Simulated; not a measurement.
Values are calculated unless marked as measured or tabulated.
Valence configurations of Np+ (all share [Rn]). Code: a radial shooting solver on a logarithmic mesh with Libxc functionals. Model: scalar-relativistic Kohn-Sham, LDA (Slater exchange, Perdew-Wang correlation), spin-unpolarised, spherical densities, finite nucleus; Fermi nuclear charge, rms radius 5.7436 fm. Energies are relative to 5f4 6d1 7s1; eigenvalues in eV.

\begin{tabular}{lrrrrr}
valence & E (eV) & e(5f) & e(6d) & e(7p) & e(7s) \\ \hline
5f5 7s1 & -1.514 & -7.611 & - & - & -9.093 \\
5f4 7s2 & -1.458 & -11.949 & - & - & -10.307 \\
5f4 6d1 7s1 & 0.000 & -10.642 & -8.131 & - & -9.713 \\
5f3 6d1 7s2 & 2.753 & -15.458 & -10.069 & - & -10.883 \\
5f3.5 6d1 7s1 7p0.5 & 3.147 & -13.660 & -9.619 & -6.241 & -10.728 \\
5f3 6d2 7s1 & 3.719 & -14.021 & -9.151 & - & -10.269 \\
5f4 6d1 7p1 & 4.227 & -12.000 & -9.192 & -6.261 & - \\
5f2 6d2 7s2 & 9.509 & -19.179 & -11.140 & - & -11.389 \\
5f2 6d3 7s1 & 9.934 & -17.631 & -10.154 & - & -10.754 \\
5f3 6d1 7p2 & 12.429 & -18.115 & -12.141 & -7.446 & - \\
\end{tabular}

NIST lists [Rn] 5f4 6d1 7s1 as the ground configuration; this level of theory puts 5f5 7s1 lower, by 1.514 eV. The energies are those of spherical spin-averaged densities, not of single terms.

Run times: 10 timed runs behind this took 0.19 to 0.2 s of wall time each (median 0.19 s), on one thread (processor not recorded).
